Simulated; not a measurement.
Values are calculated unless marked as measured or tabulated.
All-electron atom: Bk V in [Rn] 5f7 (the NIST ground configuration). Level of theory: scalar-relativistic Kohn-Sham, r2SCAN, spin-unpolarised, spherical densities, finite nucleus; meta-GGA in the generalised Kohn-Sham scheme; Fermi nuclear charge, rms radius 5.82 fm (estimated from 0.836 A^(1/3) + 0.57 fm) (a radial shooting solver on a logarithmic mesh with Libxc functionals).

Local quantities along the radius. ELF = 1/(1 + alpha^2) is the electron localisation function; alpha = (tau - tau_W)/tau_unif compares the Pauli kinetic energy density with that of the uniform gas; r v_xc is r times the local exchange-correlation potential (hartree bohr, multiplicative part alone). tau is taken from the large components.

| r (bohr) | ELF | alpha | r v_xc |
|---|---|---|---|
| 0.000805 | 1.000 | 0.01822 | -0.1742 |
| 0.0009297 | 1.000 | 0.01951 | -0.1875 |
| 0.001074 | 1.000 | 0.02105 | -0.2025 |
| 0.00124 | 0.999 | 0.02291 | -0.2192 |
| 0.001432 | 0.999 | 0.02518 | -0.2379 |
| 0.001654 | 0.999 | 0.02797 | -0.2585 |
| 0.001925 | 0.999 | 0.03168 | -0.2823 |
| 0.002224 | 0.999 | 0.03615 | -0.3069 |
| 0.002568 | 0.998 | 0.04190 | -0.3335 |
| 0.002966 | 0.998 | 0.04943 | -0.3619 |
| 0.003425 | 0.996 | 0.05948 | -0.3921 |
| 0.003956 | 0.995 | 0.07316 | -0.4239 |
| 0.004605 | 0.991 | 0.09348 | -0.4593 |
| 0.005318 | 0.986 | 0.1212 | -0.4945 |
| 0.006142 | 0.975 | 0.1617 | -0.5315 |
| 0.007093 | 0.953 | 0.2221 | -0.5703 |
| 0.008192 | 0.911 | 0.3133 | -0.6079 |
| 0.009461 | 0.831 | 0.4507 | -0.6322 |
| 0.01101 | 0.694 | 0.6635 | -0.6170 |
| 0.01272 | 0.536 | 0.9306 | -0.5688 |
| 0.01469 | 0.405 | 1.213 | -0.5608 |
| 0.01696 | 0.340 | 1.393 | -0.6197 |
| 0.01959 | 0.350 | 1.362 | -0.6955 |
| 0.02281 | 0.437 | 1.134 | -0.7374 |
| 0.02634 | 0.564 | 0.8791 | -0.8643 |
| 0.03042 | 0.678 | 0.6899 | -0.9625 |
| 0.03513 | 0.739 | 0.5942 | -1.031 |
| 0.04057 | 0.739 | 0.5949 | -1.073 |
| 0.04686 | 0.667 | 0.7073 | -1.088 |
| 0.05455 | 0.515 | 0.9703 | -1.043 |
| 0.063 | 0.381 | 1.275 | -1.023 |
| 0.07276 | 0.355 | 1.348 | -0.9894 |
| 0.08403 | 0.456 | 1.093 | -1.222 |
| 0.09704 | 0.609 | 0.8016 | -1.411 |
| 0.1121 | 0.698 | 0.6581 | -1.522 |
| 0.1305 | 0.670 | 0.7015 | -1.511 |
| 0.1507 | 0.510 | 0.9797 | -1.386 |
| 0.174 | 0.335 | 1.407 | -1.268 |
| 0.201 | 0.343 | 1.385 | -1.324 |
| 0.2321 | 0.527 | 0.9480 | -1.648 |
| 0.2702 | 0.689 | 0.6719 | -1.838 |
| 0.312 | 0.709 | 0.6413 | -1.841 |
| 0.3604 | 0.597 | 0.8221 | -1.673 |
| 0.4162 | 0.387 | 1.258 | -1.413 |
| 0.4806 | 0.300 | 1.529 | -1.392 |
| 0.5551 | 0.441 | 1.126 | -1.505 |
| 0.6462 | 0.619 | 0.7842 | -1.681 |
| 0.7463 | 0.623 | 0.7781 | -1.628 |
| 0.8619 | 0.520 | 0.9615 | -1.522 |
| 0.9954 | 0.422 | 1.169 | -1.430 |
| 1.15 | 0.422 | 1.171 | -1.410 |
| 1.328 | 0.502 | 0.9953 | -1.406 |
| 1.546 | 0.577 | 0.8558 | -1.357 |
| 1.785 | 0.570 | 0.8692 | -1.236 |
| 2.061 | 0.464 | 1.075 | -0.9982 |
| 2.381 | 0.276 | 1.621 | -0.6208 |
| 2.749 | 0.101 | 2.987 | -0.3329 |
| 3.175 | 0.021 | 6.764 | -0.3070 |
| 3.696 | 0.002 | 20.42 | -0.2029 |
| 4.269 | 0.000 | 74.72 | -0.1077 |
| 4.93 | 0.000 | 354.9 | -0.04546 |

On this mesh the ELF has minima near r = 0.017, 0.073, 0.17, 0.48, 1.1 bohr, which separate the shells, and maxima near 0.035 (0.74), 0.11 (0.70), 0.31 (0.71), 0.75 (0.62), 1.5 (0.58).

Run time: the run behind this took 0.17 s on one thread (processor not recorded).
